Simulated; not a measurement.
Reactions of `S[SiH2][SiH2]CCl`.

Isolated molecules relaxed with PBE0-D4/def2-TZVP; ΔE leaves out vibrations. CCSD(T)/CBS adds triple-zeta CCSD(T) − MP2 to the extrapolated MP2 energy (def2 sets, frozen cores). This one scheme is used for every species. def2 core potentials past Kr. For Sb outer-core shells are correlated without core-valence functions, which leaves a few kJ/mol of doubt a bond. Each species was taken in one conformer, which may not be the lowest. Close contacts that the SMILES don't draw, and that count in the energies: Cl···B 2.22 Å in `B[SiH2]CCl`.

```csv
reaction,HF/CBS(def2) (kJ/mol),CCSD(T)/CBS(def2) (kJ/mol)
`S[SiH2][SiH2]CCl` + `CCCO` → `CC[SiH2]S` + `OC[SiH2]CCl`,-5,-10
`S[SiH2][SiH2]CCl` + `C[BH][SbH2]` → `ClC[SiH2][SbH2]` + `CB[SiH2]S`,-8,-9
`S[SiH2][SiH2]CCl` + CH₃SH → `CS[SiH2][SiH2]S` + `CCl`,-60,-75
`S[SiH2][SiH2]CCl` + NH₃ → `N[SiH2]CCl` + `[SiH3]S`,-76,-51
`S[SiH2][SiH2]CCl` + `OBF` → `O[SiH2][SiH2]CCl` + `FBS`,49,50
`S[SiH2][SiH2]CCl` + ethylene → `C=C[SiH2][SiH2]S` + `CCl`,-12,-15
`S[SiH2][SiH2]CCl` + `CCCCl` → `ClC[SiH2]Cl` + `CCC[SiH2]S`,-164,-155
`S[SiH2][SiH2]CCl` + `BN(C)C` → `CN(C)[SiH2]S` + `B[SiH2]CCl`,142,123
`S[SiH2][SiH2]CCl` + `B[SiH](O)F` → `B[SiH2]CCl` + `O[SiH](F)[SiH2]S`,38,-3
`S[SiH2][SiH2]CCl` + HCl → `ClCCl` + `[SiH3][SiH2]S`,54,63
```

Largest T1 diagnostic: 0.014, for `C[BH][SbH2]`.

Wall times of runs on species here (2 to 15 atoms): PBE0-D4/def2-TZVP relaxation (29 runs), 0.65 s to 2.5 min each on 2 to 4 threads, plus one NVIDIA H100 GPU for one of the runs; PBE0-D4/def2-TZVP vibrational analysis (22 runs), 1.5 s to 5 min each on 2 to 4 threads. They ran on various AMD EPYC, Arm Neoverse and Intel Xeon processors (where recorded). Some hosts and some GPUs were shared, so the times are rough. The program was a development build.
